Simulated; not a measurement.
Gas-phase electronic energies from the program, PBE0-D4/def2-TZVP geometries. CBS: MP2 limit from def2 TZ/QZ plus the TZ coupled-cluster correction, frozen cores. DFT in def2-TZVPP. B3LYP here is the variant with VWN-RPA as its local correlation; programs differ in this. HSE06 is defined as in plane-wave codes. For Ge outer-core shells are correlated without core-valence functions, which leaves a few kJ/mol of doubt a bond. Scalar relativity is left out up to krypton. Each species was taken in one conformer, which may not be the lowest.

Reaction (substitution at a C–Ge bond): `[CH3][GeH]([CH3])[C]#N` + `[BH2][AlH][OH]` → `[BH2][AlH][O]C` + `[CH3][GeH2][C]#N`

`[CH3][GeH]([CH3])[C]#N`:

Cartesian coordinates in Å:
```
C -0.813 -0.589 -1.419
Ge 0.184 -0.484 0.246
C 1.261 1.127 0.402
C -1.124 -0.423 1.678
N -1.911 -0.365 2.517
H -1.444 -1.477 -1.428
H -0.122 -0.638 -2.262
H -1.444 0.293 -1.532
H 1.006 -1.755 0.508
H 0.631 2.009 0.290
H 2.025 1.138 -0.376
H 1.750 1.164 1.376
```

`[BH2][AlH][OH]`:

Cartesian coordinates in Å:
```
B -1.480 0.334 -0.214
Al 0.508 -0.031 0.427
O 1.595 -0.596 -0.756
H -2.338 -0.503 -0.176
H -1.843 1.401 -0.625
H 1.046 0.183 1.914
H 2.512 -0.789 -0.570
```

`[BH2][AlH][O]C`:

Cartesian coordinates in Å:
```
B 1.650 -0.518 1.220
Al -0.345 -1.059 0.709
O -1.209 -0.167 -0.442
C -0.922 0.950 -1.227
H 1.911 0.236 2.116
H 2.611 -0.959 0.652
H -1.142 -2.280 1.334
H -1.022 0.702 -2.289
H -1.625 1.760 -1.006
H 0.095 1.335 -1.067
```

`[CH3][GeH2][C]#N`:

```xyz
9

C    -0.132   -1.081   -0.734
Ge    0.566    0.552    0.051
C    -0.721    1.168    1.354
N    -1.505    1.513    2.125
H    -0.275   -1.835    0.040
H     0.570   -1.462   -1.476
H    -1.088   -0.882   -1.218
H     0.713    1.691   -0.963
H     1.872    0.336    0.823
```

```tsv
level	ΔE (kJ/mol)	difference from CCSD(T)/CBS
LDA (SPW92)	90.5	-12.1
PBE-D4	93.3	-9.3
revPBE-D4	92.7	-9.9
BLYP-D4	88.4	-14.2
r2SCAN-D4	96.2	-6.4
B97M-V	91.5	-11.1
PBE0-D4	95.9	-6.7
B3LYP-D4	90.7	-11.9
r2SCANh-D4	97.0	-5.6
r2SCAN0-D4	98.0	-4.6
HSE06-D4	95.8	-6.8
CAM-B3LYP-D4	90.2	-12.4
ωB97X-V	93.0	-9.6
ωB97M-V	97.2	-5.4
B2PLYP	95.5	-7.1
PBE-QIDH	101.3	-1.3
PBE	91.9	-10.7
revPBE	91.5	-11.1
BLYP	85.9	-16.7
r2SCAN	95.7	-6.9
PBE0	94.6	-8.0
r2SCANh	96.5	-6.1
r2SCAN0	97.4	-5.2
HSE06	94.6	-8.0
CAM-B3LYP	88.8	-13.8
LC-ωPBE	96.1	-6.5
RPA@PBE/def2-TZVPP	93.6	-9.0
HF/def2-SVP	69.9	-32.7
MP2/def2-SVP	87.7	-14.9
CCSD/def2-SVP	77.3	-25.3
CCSD(T)/def2-SVP	77.4	-25.2
HF/def2-TZVPP	84.1	-18.5
SCS-MP2/def2-TZVPP	101.4	-1.2
CCSD/def2-TZVPP	99.6	-3.0
CCSD(T)/def2-TZVPP	100.9	-1.7
HF/def2-QZVPP	83.0	-19.6
MP2/def2-QZVPP	110.5	7.9
HF/CBS(def2)	82.8	-19.8
MP2/CBS(def2)	111.6	9.0
CCSD/CBS(def2)	101.3	-1.3
CCSD(T)/CBS	102.6	0
```

Largest T1 diagnostic among the species: 0.012.

From BLYP to BHLYP (50 % exact exchange), in def2-TZVPP and without D4, ΔE moves by +3.4 kJ/mol. Leaving LDA and LC-ωPBE aside and taking each functional with its dispersion term where it has one, the values spread over 12.8 kJ/mol, from BLYP-D4 to PBE-QIDH. At CCSD(T), def2-SVP lies −25.2 kJ/mol from the extrapolated value and def2-TZVPP −1.7 kJ/mol.

CCSD(T)/CBS has its own doubt, a few kJ/mol and more with outer-core shells, so smaller differences from it don't rank the levels.

Wall times of runs on species here (7 to 12 atoms): LC-wPBE/def2-TZVPP single point (2 runs), 1.8 to 3.2 s each on 2 threads; PBE0-D4/def2-TZVPP single point (4 runs), 1.8 to 4.7 s each on 2 to 4 threads; B3LYP-D4/def2-TZVPP single point (4 runs), 2.4 to 8.1 s each on 2 to 4 threads; CCSD(T)/def2-SVP single point (4 runs), 0.9 to 13 s each on 2 to 4 threads; wB97M-V/def2-TZVPP single point (4 runs), 7.5 to 18 s each on 2 to 4 threads; PBE0-D4/def2-TZVP vibrational analysis (4 runs), 46 s to 4.5 min each on 2 to 4 threads. The processor was Arm Neoverse V1 (where recorded). Some hosts were shared, and the program was a development build.
